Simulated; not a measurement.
Q: Isoelectronic series with 71 electrons, all held in the configuration [Xe] 4f14 5d1 6s2, which need not be the ground one along the series. Calculated with a radial shooting solver on a logarithmic mesh with Libxc functionals: Dirac Kohn-Sham, LDA (Slater exchange, Perdew-Wang correlation), spin-unpolarised, spherical densities, finite nucleus; open shells are shared between the two j in proportion to 2j + 1; Fermi nuclear charge, rms radius of each element as measured or else 0.836 A^(1/3) + 0.57 fm. Total energies (hartree) and orbital eigenvalues (eV):

ion,E (hartree),5d5/2,5d3/2,6s1/2,4f7/2
Lu,-14570.3571,-1.7967,-2.1224,-4.8004,-9.1098
Au8+,-19014.4077,-127.1506,-129.9572,-101.1659,-219.4927
Am24+,-30254.1522,-631.7582,-646.1110,-494.4778,-1024.908
Lr32+,-37244.4804,-995.3957,-1020.531,-788.6671,-1595.183
Rg40+,-45357.0201,-1431.055,-1471.683,-1154.269,-2272.297

Estimate the row of Fr16+.

A: E (hartree) -24216.2278; 5d5/2 -341.3538; 5d3/2 -348.5670; 6s1/2 -266.1061; 4f7/2 -564.4805.

Time and hardware: 6 timed runs behind this took 0.13 to 2.8 s of wall time each (median 0.14 s), on one thread of Arm Neoverse V2. The hosts were shared, so the times are rough.
